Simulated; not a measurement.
# Counterpoise correction, worked out

The pair of C$_{4}$H$_{12}$N⁺ (SMILES C[N+](C)(C)C, atoms 1–17) and CH$_{2}$O (SMILES C=O, atoms 18–21), both closed shells, in one local arrangement (a lower one may exist), relaxed at PBE0-D4/def2-TZVP:

```
21
angstrom
C 0.6463 1.0505 -0.8092
N -0.0978 -0.2386 -0.8668
C -1.4260 -0.0703 -0.2118
C 0.6800 -1.2843 -0.1448
C -0.2872 -0.6446 -2.2843
H 0.0691 1.8133 -1.3291
H 0.7827 1.3229 0.2353
H 1.6118 0.9203 -1.2953
H -1.9599 -1.0182 -0.2552
H -1.9855 0.6943 -0.7483
H -1.2656 0.2302 0.8222
H 0.1246 -2.2202 -0.1774
H 0.8205 -0.9597 0.8843
H 1.6429 -1.4074 -0.6379
H -0.8304 -1.5877 -2.3133
H 0.6883 -0.7637 -2.7529
H -0.8555 0.1268 -2.8012
C 0.4119 1.0123 3.6829
O 0.2704 0.6942 2.5307
H 1.4027 0.9981 4.1691
H -0.4432 1.3320 4.3033
```

Basis: def2-TZVPPD; cores frozen in the correlated methods.

CCSD(T) total energies in eV:

| system | geometry | basis functions | energy |
| --- | --- | --- | --- |
| pair | pair | all | -8929.34490 |
| C$_{4}$H$_{12}$N⁺ | as in the pair | all (partner as ghosts) | -5817.49609 |
| CH$_{2}$O | as in the pair | all (partner as ghosts) | -3111.37555 |
| C$_{4}$H$_{12}$N⁺ | as in the pair | its own | -5817.48729 |
| CH$_{2}$O | as in the pair | its own | -3111.35584 |
| C$_{4}$H$_{12}$N⁺ | free (PBE0-D4 minimum) | its own | -5817.48830 |
| CH$_{2}$O | free (PBE0-D4 minimum) | its own | -3111.34810 |

Task: Work out the interaction energy with and without the counterpoise correction, the superposition error, and the binding energy from the relaxed fragments.

Result: Without correction: -8929.34490 − (-5817.48729) − (-3111.35584) = -0.50177 eV.
With correction (each fragment in the whole basis): -8929.34490 − (-5817.49609) − (-3111.37555) = -0.47326 eV = -10.91 kcal/mol.
The superposition error is the difference, 0.02851 eV, 6 % of the uncorrected value: each fragment borrows its partner's functions.
Deformation from the free shapes: 0.00101 eV for C$_{4}$H$_{12}$N⁺ and -0.00774 eV for CH$_{2}$O (a small negative value is possible, since the free shapes are minima of another method).
Binding energy from relaxed fragments: -0.47326 + 0.00101 + (-0.00774) = -0.47999 eV = -11.07 kcal/mol (electronic, without zero-point energy; negative means bound). For comparison, the corrected interaction energy by CCSD(T) at an estimated basis limit (MP2 extrapolated from triple and quadruple zeta, plus CCSD(T) − MP2 in triple zeta) is -0.491 eV; triple zeta with the correction binds less.

The T1 diagnostic stays at or below 0.016.

For scale, one of the runs: CCSD(T)/def2-TZVPPD, 500 basis functions (an equivalent command: `dft run in.yaml --threads 4 --backend cuda`). Time: 33 s of wall clock on 4 CPU threads and a share of one NVIDIA H100; the host was shared. Peak host memory: 1.1 GiB.
